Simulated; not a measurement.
Dynamic dipole polarisability and lines of the berkelium ion Bk19+, [Xe] 4f14 5d10. Method: scalar-relativistic Kohn-Sham, exchange-only LDA, spin-unpolarised, spherical densities, finite nucleus; Fermi nuclear charge, rms radius of each element as measured or else 0.836 A^(1/3) + 0.57 fm; computed with a radial shooting solver on a logarithmic mesh with Libxc functionals. Time-dependent linear response with the Hartree and adiabatic exchange-only LDA kernel, continuum included through the Sternheimer equations, no spin-orbit coupling, so fine structure and intercombination lines are absent. Lines are the poles of the dipole polarisability below minus the highest occupied eigenvalue, found on a grid refined at the orbital gaps; the lowest seven at most are given, and weak or close lines can be missed. The first line takes the name of the lowest orbital gap if no other gap lies below it; otherwise a line is named after a gap within 0.6 % of it, if that gap stands alone.

photon energy (eV)  alpha (bohr^3)
0                           0.3749
7.999                       0.3757
39.997                      0.3954
71.994                      0.4516
103.99                      0.5870
135.99                       1.027
167.99                      -203.7
199.98                     -0.6684
231.98                     -0.2059
263.98                     -0.3252
295.98                     -0.2092
327.97                    -0.09903
359.97                    -0.04688
391.97                     0.05592
423.97                    -0.01959
455.96                    -0.06451

Lines (eV, oscillator strength): 163.57 (7.580 nm, 5d-6p), f = 2.94; 167.89 (7.385 nm, unassigned), f = 9.33; 252.45 (4.911 nm, 5p-6s), f = 1.34; 281.11 (4.411 nm, unassigned), f = 0.0133; 287.46 (4.313 nm, 5d-7p), f = 0.366; 346.09 (3.582 nm, 5d-7f), f = 0.0231. Higher lines, where found, are left out when the end of the mesh affects them. Those listed give 92 % of the static polarisability (sum of f/w^2). Orbital energy gaps for comparison: 5d-5f 137.12 eV; 5d-6p 164.26 eV; 5p-6s 250.98 eV; 5d-6f 277.76 eV; 5d-7p 286.81 eV.

The calculation behind this took 14 s (wall time) on one thread (processor not recorded).
